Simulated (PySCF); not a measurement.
Si(Cl)(H)2(SH) (ClH3SSi), SMILES S[SiH2]Cl. Atoms are numbered in the order given.

```xyz
6

Si    -0.4824    -0.5510     0.2238
S      1.5160    -0.8851    -0.4384
Cl    -1.0350     1.4380     0.1377
H     -1.3350    -1.3141    -0.7030
H     -0.6597    -0.9736     1.6239
H      2.0870    -0.2825     0.6196
```
Charge 0, spin multiplicity 1.

Geometry: B3LYP-D3(BJ)/def2-TZVP. One conformer was computed; it need not be the lowest.

All values below come from CAM-B3LYP/def2-TZVPD (PySCF).

Mulliken values depend strongly on the basis, most of all with diffuse functions as here. ESP charges are fitted to the potential on shells at 1.4 to 2.0 van der Waals radii. Atomic charges (e):

```
atom  ESP fit  meta-Löwdin  Mulliken    IAO
----  -------  -----------  --------  -----
Si1      0.11         0.67      0.59   0.78
S2      -0.23        -0.27     -0.30      ?
Cl3     -0.13        -0.31     -0.25      ?
H4       0.06        -0.09     -0.10  -0.12
H5       0.00        -0.10     -0.08  -0.13
H6       0.19         0.11      0.15      ?
```

Q: Fill in the missing entries. (The exact figures need the calculation; the answer reports its results.)

A: 
- S2, IAO: -0.30
- Cl3, IAO: -0.33
- H6, IAO: 0.10
